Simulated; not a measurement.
A set of 12 reactions (substitution), with CCSD(T)/CBS values in kJ/mol:

```json
{"reaction": "`C[Te][SiH2]O` + `F[SiH](S)S` → `CS[SiH](F)S` + `O[SiH2][TeH]`", "ΔE": "11.5"}
{"reaction": "`COCOC(C)=O` + NH₃ → `CC(N)=O` + `COCO`", "ΔE": "2.0"}
{"reaction": "`NC(O)(F)C=S` + `O[SiH3]` → `NC(O)(F)O[SiH3]` + `C=S`", "ΔE": "-0.2"}
{"reaction": "`COCCF` + `OC(F)(F)F` → `FCCOC(F)(F)F` + CH₃OH", "ΔE": "9.6"}
{"reaction": "`C[SiH](F)CS` + `[SH][GeH3]` → `SC[S][GeH3]` + `C[SiH2]F`", "ΔE": "58.0"}
{"reaction": "`FCCI` + HCl → `ClCI` + `CF`", "ΔE": "55.4"}
{"reaction": "`[NH2][Al]([OH])[CH2][SiH3]` + NH₃ → `NC[SiH3]` + `[NH2][AlH][OH]`", "ΔE": "112.8"}
{"reaction": "`FCCI` + H–F → `FCI` + `CF`", "ΔE": "80.1"}
{"reaction": "`C=C=CCCl` + H–F → `C=C=CCF` + HCl", "ΔE": "26.9"}
{"reaction": "`[NH2][GeH2][CH]=S` + `C[SiH2]N` → `C[SiH2]NC=S` + `[NH2][GeH3]`", "ΔE": "-39.7"}
{"reaction": "`B/C(O)=C/C` + `[OH][GeH2][SH]` → `C[S][GeH2][OH]` + `BC(=C)O`", "ΔE": "34.0"}
{"reaction": "`FC(F)(F)CBr` + `[OH][Hf]([F])([F])[F]` → `FC(F)(F)C[O][Hf]([F])([F])[F]` + HBr", "ΔE": "20.9"}
```

Gas-phase electronic energies from the program, PBE0-D4/def2-TZVP geometries. CBS: MP2 limit from def2 TZ/QZ plus the TZ coupled-cluster correction, frozen cores. This one scheme is used for every species. Functionals use def2-TZVPP. B3LYP here is the variant with VWN-RPA as its local correlation; programs differ in this. Elements past krypton have def2 core potentials. For Br, Ge, Hf, I, Te outer-core shells are correlated without core-valence functions, which leaves a few kJ/mol of doubt a bond. Scalar relativity is left out up to krypton. Each species was taken in one conformer, which may not be the lowest.

Question: Give the mean, mean absolute and largest difference (level minus CCSD(T)/CBS, kJ/mol) for: r2SCAN-D4, PBE0-D4, B3LYP-D4, ωB97M-V, B2PLYP, PBE, r2SCAN, MP2/def2-TZVPP, SCS-MP2/def2-TZVPP, CCSD/def2-TZVPP, HF/def2-QZVPP, MP2/def2-QZVPP, SCS-MP2/def2-QZVPP, HF/CBS(def2). (Best estimate.)

Answer: The calculation gave: 
| level | mean | mean absolute | largest |
| --- | --- | --- | --- |
| r2SCAN-D4 | -4.5 | 7.2 | -23.1 |
| PBE0-D4 | -4.4 | 6.5 | -21.7 |
| B3LYP-D4 | -6.4 | 7.4 | -21.1 |
| ωB97M-V | -3.9 | 5.6 | -13.2 |
| B2PLYP | -4.4 | 5.6 | -16.3 |
| PBE | -6.2 | 8.8 | -23.0 |
| r2SCAN | -4.8 | 7.3 | -22.1 |
| MP2/def2-TZVPP | 2.0 | 2.8 | 5.8 |
| SCS-MP2/def2-TZVPP | -1.1 | 1.7 | -4.7 |
| CCSD/def2-TZVPP | -1.8 | 4.2 | -8.9 |
| HF/def2-QZVPP | -9.7 | 10.9 | -25.3 |
| MP2/def2-QZVPP | 2.7 | 3.9 | 8.3 |
| SCS-MP2/def2-QZVPP | -0.5 | 1.6 | -3.3 |
| HF/CBS(def2) | -9.7 | 10.9 | -25.3 |

The largest T1 diagnostic in the set is 0.016, for `C=S` (customary mark 0.02).

CCSD(T)/CBS is a level of theory with its own doubt, and the functionals carry their triple-zeta basis error, so these figures describe this set and don't rank the functionals.

Wall-clock times of runs on species here (2 to 15 atoms): PBE0-D4/def2-TZVPP single point (43 runs), 0.15 to 15 s each on 2 to 4 threads, plus one NVIDIA H100 GPU for 3 of the runs; B97M-V/def2-TZVPP single point (30 runs), 0.45 to 30 s each on 2 to 4 threads, plus one NVIDIA H100 GPU for one of the runs; MP2/def2-QZVPP single point (34 runs), 3.4 to 74 s each on 2 to 4 threads, plus one NVIDIA H100 GPU for 3 of the runs; PBE0-D4/def2-TZVP vibrational analysis (30 runs), 1.2 s to 6.5 min each on 2 to 4 threads, plus one NVIDIA H100 GPU for one of the runs. They ran on various AMD EPYC, Arm Neoverse and Intel Xeon processors (where recorded). Some hosts and some GPUs were shared, so the times are rough. The program was a development build.
